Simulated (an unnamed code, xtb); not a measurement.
Bond length: GFN2-xTB against PBE0 for 8 species with Si–Si bonds (Å; each level at its own relaxed geometries; xtb for GFN2-xTB; the unnamed code for the rest; where no basis is named, def2-TZVP; DFT functionals carry a dispersion term only where D3 is named).

```csv
species,quantity,GFN2-xTB,PBE,PBE0,GFN2-xTB − PBE0
"C2H8F2Si2, C[Si](C)(F)[SiH2]F (Cs), singlet",mean Si–Si bond,2.305,2.371,2.360,-0.056
"ClH5O2Si2 (SMILES O[Si](O)([SiH3])Cl), singlet",mean Si–Si bond,2.293,2.343,2.333,-0.040
"C2H11NSi2 (SMILES C[C@H](N)[SiH2][SiH3]), singlet",mean Si–Si bond,2.310,2.353,2.345,-0.035
"C2H10Si2 (SMILES CC[SiH2][SiH3]), singlet",mean Si–Si bond,2.311,2.353,2.345,-0.034
"C2H10OSi2 (SMILES COC[SiH2][SiH3]), singlet",mean Si–Si bond,2.309,2.349,2.341,-0.032
"C2H9ClSi2 (SMILES [SiH3][SiH2]CCCl), singlet",mean Si–Si bond,2.314,2.353,2.345,-0.031
"Cl2H4OSi2 (SMILES O[Si]([SiH3])(Cl)Cl), singlet",mean Si–Si bond,2.306,2.341,2.331,-0.025
"Cl2H4Si2 (SMILES Cl[SiH2][SiH2]Cl), singlet",mean Si–Si bond,2.318,2.351,2.341,-0.023
```

Over these rows GFN2-xTB lies above PBE0 in 0 and below it in 8. Mean signed difference -0.034 Å (median -0.033), mean absolute 0.034 Å. Range: -0.056 (C2H8F2Si2, C[Si](C)(F)[SiH2]F (Cs), singlet) to -0.023 (Cl2H4Si2 (SMILES Cl[SiH2][SiH2]Cl), singlet); nearest: Cl2H4Si2 (SMILES Cl[SiH2][SiH2]Cl), singlet.

PBE0 is itself an approximate functional, so these are differences between two approximations. How the rows were picked: each rests on the lowest structure that PBE0 found for a species, here main-group singlets alone whose bonds of this kind lie within 0.06 Å of each other, and only if it has the bonds drawn (isomer and cluster sets apart). 65 such values of this class stand on points that pass the checks (modes over 15 cm⁻¹, clear bonding, no singlet with degenerate open orbitals and, where defined, T1 under 0.022 for singlets or 0.03 for open shells and <S²> within 0.1 of the pure value); species with a large T1 in CCSD(T) are not taken. For 25 of them GFN2-xTB reaches like points (same bonds, angles within 12°, torsions within 30°, angle sums at three-coordinate atoms within 8°) that pass too; the other 40 are left out, so the spread may be understated. These 8, one a species, are a random draw from those not tabulated elsewhere. Differences are taken before rounding.
